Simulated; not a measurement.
Kinetic energies: the exact non-interacting value of the Kohn-Sham orbitals and orbital-free approximations, as 100 (|E| - |E exact|)/|E exact|, negative where the magnitude is too small. Species: Ra [Rn] 7s2; Rb [Kr] 5s1. All-electron calculation, non-relativistic Kohn-Sham, exchange-only LDA, spin-polarised, spherical densities, point nucleus. Program: a radial shooting solver on a logarithmic mesh with Libxc functionals. Every spin shell is full or empty, so the densities are truly spherical. Functionals are evaluated on that one density, not self-consistently.

functional,Ra,Rb
exact (hartree),23079.5,2932.98
Thomas-Fermi,-4.46,-5.82
von Weizsacker,-65.74,-54.12
TF + vW,+29.80,+40.06
TF + vW/9,-0.66,-0.72
TF + vW/5,+2.39,+3.36
LC94,+0.04,+0.04
APBEK,+0.06,+0.11
revAPBEK,+0.19,+0.32
Perdew 92,-0.65,-0.71
Thakkar,-0.79,-0.49
Pearson,-0.80,-1.05
LKT,+15.35,+21.51
PG1,+11.95,+16.98
Ernzerhof,-0.46,-0.39

Timing: of two timed runs behind this, the shorter took 0.28 s of wall time and the longer 0.43 s, on one thread (processor not recorded).
